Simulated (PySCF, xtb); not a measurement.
1-butanol (C4H10O), SMILES CCCCO.

Geometry: PBE0-D3(BJ)/def2-SVP. One conformer was computed; it need not be the lowest.

Level of theory: IEF-PCM-ωB97X/def2-SVP run with PySCF.

The values are the electrostatic part of the solvation free energy, E(continuum) − E(gas) at the gas-phase geometry, in a cavity of scaled van der Waals radii (PySCF's table); cavitation and dispersion terms are not included. In vacuum the orbital gap is 14.04 eV. The dipole moment in vacuum is 1.51 D.

Question: Estimate the values in water (ε = 78.36), acetone (ε = 20.49), acetonitrile (ε = 35.69). (The exact figures need the calculation; the answer reports its results.)

Answer: 
| solvent | ε | ΔG(elec) (kcal/mol) | dipole (D) | gap (eV) |
|---|---|---|---|---|
| water | 78.36 | -4.3 | 1.93 | 14.20 |
| acetone | 20.49 | -4.0 | 1.90 | 14.19 |
| acetonitrile | 35.69 | -4.1 | 1.92 | 14.20 |

For comparison, GFN2-xTB/ALPB(water) (xtb, at the GFN2-xTB geometry, all terms of that model) gives -4.7 kcal/mol.
